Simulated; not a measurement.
All-electron atom: the neptunium ion Np32+ in [Kr] 4d10 4f14 5s1 (the NIST ground configuration).

All-electron calculation, scalar-relativistic Kohn-Sham, PBEsol, spin-polarised, spherical densities, finite nucleus; open shells are filled with parallel spins first (spin-orbit coupling, left out, can overturn this in heavy ions); Fermi nuclear charge, rms radius 5.7436 fm. Program: a radial shooting solver on a logarithmic mesh with Libxc functionals.

Energy parts (Ry):
| part | energy |
|---|---|
| total | -56537.6810 |
| kinetic | 66834.2502 |
| electron-nucleus | -139000.2469 |
| Hartree | 16503.0977 |
| exchange-correlation | -874.7820 |

Orbitals (lengths in bohr, moments of r in powers of bohr; r(max) is where P^2 peaks; r(90%) holds 90 % of the orbital's charge):
orbital,occ.,eigenvalue (Ry),<r>,r(max),r(90%),<r^2>
1s up,1,-8817.126,0.01344,0.007975,0.0249,0.0002541
1s down,1,-8817.090,0.01344,0.007975,0.0249,0.0002541
2s up,1,-1712.800,0.05640,0.04752,0.0881,0.003788
2s down,1,-1712.779,0.05640,0.04752,0.0881,0.003788
2p up,3,-1431.104,0.05267,0.04070,0.0862,0.003402
2p down,3,-1431.084,0.05267,0.04070,0.0862,0.003402
3s up,1,-484.7853,0.1453,0.1344,0.213,0.02420
3s down,1,-484.7646,0.1453,0.1345,0.213,0.02420
3p up,3,-406.6629,0.1497,0.1374,0.224,0.02601
3p down,3,-406.6421,0.1497,0.1374,0.224,0.02601
3d up,5,-339.9945,0.1361,0.1122,0.210,0.02163
3d down,5,-339.9741,0.1361,0.1122,0.210,0.02163
4s up,1,-173.0122,0.3120,0.2980,0.445,0.1097
4s down,1,-172.9736,0.3120,0.2980,0.445,0.1097
4p up,3,-147.1662,0.3349,0.3183,0.482,0.1271
4p down,3,-147.1186,0.3347,0.3183,0.482,0.1270
4d up,5,-121.6105,0.3442,0.3199,0.507,0.1359
4d down,5,-121.5529,0.3440,0.3199,0.506,0.1356
4f up,7,-94.86831,0.3328,0.2746,0.509,0.1279
4f down,7,-94.80915,0.3324,0.2745,0.508,0.1276
5s up,1,-83.84590,0.5958,0.5897,0.829,0.3952
5s down,0,-83.58963,0.5956,0.5892,0.829,0.3950

The highest occupied level is 5s up at -1140.8 eV. For comparison, the ionisation energy in NIST's Atomic Spectra Database is 1170 eV (theoretical). In exact Kohn-Sham theory the highest level is minus the ionisation energy; the functional's error, spin-orbit coupling or QED terms that a run lacks, the filling of open shells and the uncertainty of a tabulated value can all part the two. The electron density at the nucleus is 7.45e+06 e/bohr^3 (large components only). The spin density at the nucleus is 10069 e/bohr^3 (1s 28, 2s 8, 3s 3, 4s -8, 5s 10037). Spin moment in Bohr magnetons: 1.

The calculation behind this took 0.21 s of wall time on one thread (processor not recorded).
